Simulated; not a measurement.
Born–Oppenheimer molecular dynamics of Cl2FGeH (5 atoms, charge 0, multiplicity 1). It starts from a relaxed structure.

Theory: RKS B3LYP/def2-SVP.

```json
{
  "ensemble": "NVE (velocity Verlet)",
  "time step": "0.5 fs",
  "steps asked": "150",
  "starting velocities drawn for": "1500 K",
  "seed": "796604"
}
```

Frames 5 fs apart, positions in Å.

Velocities at 5 fs (Å/ps):

```
Ge 1.07 1.37 -0.32
H -2.99 -6.40 8.01
F 8.96 -9.91 1.91
Cl -6.65 9.12 -0.03
Cl -0.27 -6.43 -0.57
```

```xyz
5
Properties=species:S:1:pos:R:3 time_fs=5 energy_less_start_eV=0.074 T=1309
Ge -0.047 0.007 0.028
H -0.016 -0.040 1.527
F 1.618 -0.050 -0.579
Cl -1.048 1.804 -0.743
Cl -1.015 -1.791 -0.745
5
Properties=species:S:1:pos:R:3 time_fs=10 energy_less_start_eV=0.213 T=950
Ge -0.041 0.013 0.025
H -0.026 -0.056 1.585
F 1.654 -0.098 -0.567
Cl -1.079 1.847 -0.742
Cl -1.016 -1.821 -0.747
5
Properties=species:S:1:pos:R:3 time_fs=15 energy_less_start_eV=0.321 T=674
Ge -0.033 0.019 0.019
H -0.026 -0.029 1.551
F 1.671 -0.142 -0.548
Cl -1.105 1.882 -0.738
Cl -1.013 -1.844 -0.748
5
Properties=species:S:1:pos:R:3 time_fs=20 energy_less_start_eV=0.384 T=510
Ge -0.025 0.023 0.009
H -0.018 0.035 1.510
F 1.665 -0.179 -0.524
Cl -1.124 1.907 -0.731
Cl -1.008 -1.860 -0.746
5
Properties=species:S:1:pos:R:3 time_fs=25 energy_less_start_eV=0.403 T=461
Ge -0.018 0.027 -0.006
H -0.008 0.118 1.554
F 1.642 -0.210 -0.498
Cl -1.136 1.921 -0.721
Cl -0.999 -1.866 -0.741
5
Properties=species:S:1:pos:R:3 time_fs=30 energy_less_start_eV=0.413 T=436
Ge -0.015 0.029 -0.022
H -0.004 0.189 1.508
F 1.613 -0.235 -0.472
Cl -1.140 1.924 -0.709
Cl -0.986 -1.864 -0.734
5
Properties=species:S:1:pos:R:3 time_fs=35 energy_less_start_eV=0.426 T=402
Ge -0.018 0.032 -0.037
H -0.012 0.229 1.448
F 1.591 -0.255 -0.453
Cl -1.137 1.916 -0.695
Cl -0.971 -1.852 -0.724
5
Properties=species:S:1:pos:R:3 time_fs=40 energy_less_start_eV=0.369 T=548
Ge -0.030 0.036 -0.053
H -0.035 0.236 1.494
F 1.586 -0.271 -0.444
Cl -1.126 1.898 -0.682
Cl -0.954 -1.834 -0.712
5
Properties=species:S:1:pos:R:3 time_fs=45 energy_less_start_eV=0.294 T=742
Ge -0.049 0.041 -0.065
H -0.066 0.189 1.471
F 1.597 -0.282 -0.444
Cl -1.110 1.873 -0.669
Cl -0.937 -1.811 -0.700
5
Properties=species:S:1:pos:R:3 time_fs=50 energy_less_start_eV=0.307 T=709
Ge -0.070 0.046 -0.072
H -0.097 0.112 1.425
F 1.614 -0.287 -0.451
Cl -1.089 1.843 -0.658
Cl -0.921 -1.787 -0.689
5
Properties=species:S:1:pos:R:3 time_fs=55 energy_less_start_eV=0.387 T=503
Ge -0.089 0.049 -0.077
H -0.121 0.044 1.480
F 1.625 -0.281 -0.462
Cl -1.067 1.813 -0.652
Cl -0.910 -1.765 -0.681
5
Properties=species:S:1:pos:R:3 time_fs=60 energy_less_start_eV=0.457 T=323
Ge -0.101 0.050 -0.076
H -0.128 0.012 1.469
F 1.623 -0.264 -0.474
Cl -1.046 1.788 -0.650
Cl -0.905 -1.750 -0.679
```

Of the whole run (75 fs, mean temperature of the second half 586 K): The conserved energy stayed within 0.059 meV per atom of its start (net change 0.017 meV per atom), so the integration is sound. A run of 0.075 ps of so small a system gives no equilibrium averages.

The run took 8.9 min on 1 thread of Arm Neoverse V1, with other jobs on the host, peak memory 0.18 GiB.
